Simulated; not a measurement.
The numbers below are computed, except where a source is named.
All-electron atom: the bismuth ion Bi2+ in [Hg] 6p1. Code: a radial shooting solver on a logarithmic mesh with Libxc functionals. Model: scalar-relativistic Kohn-Sham, TASK exchange with Perdew-Wang LDA correlation, spin-unpolarised, spherical densities, finite nucleus; meta-GGA in the generalised Kohn-Sham scheme; Fermi nuclear charge, rms radius 5.5211 fm.

Unscreened Slater integrals over Kohn-Sham orbitals (hartree).

| integral | value |
|---|---|
| F0(6p,6p) | 0.35652 |
| F2(6p,6p) | 0.19362 |
| F0(6p,6s) | 0.38934 |
| G1(6p,6s) | 0.24463 |
| F0(6p,5d) | 0.43644 |
| F2(6p,5d) | 0.14382 |
| G1(6p,5d) | 0.055897 |
| G3(6p,5d) | 0.048450 |
| F0(6p,5p) | 0.44998 |
| F2(6p,5p) | 0.11301 |
| G0(6p,5p) | 0.020857 |
| G2(6p,5p) | 0.028048 |
| F0(6s,6s) | 0.43792 |
| F0(6s,5d) | 0.51726 |
| G2(6s,5d) | 0.10657 |
| F0(6s,5p) | 0.53913 |
| G1(6s,5p) | 0.044049 |
| F0(5d,5d) | 0.73790 |
| F2(5d,5d) | 0.38550 |
| F4(5d,5d) | 0.25784 |
| F0(5d,5p) | 0.82099 |
| F2(5d,5p) | 0.41616 |
| G1(5d,5p) | 0.51062 |
| G3(5d,5p) | 0.31782 |
| F0(5p,5p) | 0.94510 |
| F2(5p,5p) | 0.50849 |

Derived for the open shells (J is the average intra-shell exchange parameter used in DFT+U). 6p: J = F2/5 = 0.03872 hartree.

Time and hardware: the run behind this took 0.22 s on one thread (processor not recorded).
